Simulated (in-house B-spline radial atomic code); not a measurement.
The outermost shell (largest non-relativistic mean radius) with and without relativity; Dirac values are averaged over j. Computed with a radial B-spline atomic code at the basis-set limit: non-relativistic Hartree-Fock and Dirac-Hartree-Fock, averages of the configuration (point nuclei without relativity, finite nuclei with it).

| ion | configuration | outermost shell | radius non-relativistic (bohr) | radius Dirac (bohr) | radius change (%) | level non-relativistic (eV) | level Dirac (eV) | spin-orbit splitting (eV) |
| --- | --- | --- | --- | --- | --- | --- | --- | --- |
| Cl | [Ne] 3s2 3p5 | 3p | 1.842 | 1.8415 | -0.030546 | -13.780 | -13.763 | 0.14123 |
| Cu | [Ar] 3d10 4s1 | ? | ? | ? | ? | ? | ? | ? |
| As | [Ar] 3d10 4s2 4p3 | ? | ? | ? | ? | ? | ? | ? |
| Rb | [Kr] 5s1 | 5s | 5.6319 | 5.545 | -1.5427 | -3.752 | -3.8108 | - |
| In | [Kr] 4d10 5s2 5p1 | 5p | 3.7779 | 3.7607 | -0.45707 | -5.368 | -5.3015 | 0.26388 |
| Te | [Kr] 4d10 5s2 5p4 | 5p | 2.7011 | 2.6771 | -0.88625 | -9.540 | -9.5151 | 0.87551 |
| Ho | [Xe] 4f11 6s2 | 6s | 4.6567 | 4.3763 | -6.0201 | -4.840 | -5.1672 | - |
| Au | [Xe] 4f14 5d10 6s1 | 6s | 3.7006 | 3.0609 | -17.285 | -6.008 | -7.9368 | - |
| Rf | [Rn] 5f14 6d2 7s2 | ? | ? | ? | ? | ? | ? | ? |
| Ts | [Rn] 5f14 6d10 7s2 7p5 | 7p | 2.9825 | 2.8222 | -5.3754 | -9.574 | -10.781 | 9.8208 |

Question: Fill in the row of Cu.

Answer: outermost shell: 4s; radius non-relativistic (bohr): 3.3311; radius Dirac (bohr): 3.2615; radius change (%): -2.0901; level non-relativistic (eV): -6.490; level Dirac (eV): -6.6606.

Question: Fill in the row of As.

Answer: outermost shell: 4p; radius non-relativistic (bohr): 2.5611; radius Dirac (bohr): 2.5545; radius change (%): -0.25801; level non-relativistic (eV): -8.983; level Dirac (eV): -8.953; spin-orbit splitting (eV): 0.2844.

Question: Fill in the row of Rf.

Answer: outermost shell: 7s; radius non-relativistic (bohr): 4.4116; radius Dirac (bohr): 3.4545; radius change (%): -21.693; level non-relativistic (eV): -5.253; level Dirac (eV): -7.4442.

Cost: 20 timed runs behind this took 0.06 to 3.8 s of wall time each (median 0.6 s), on one thread (processor not recorded).
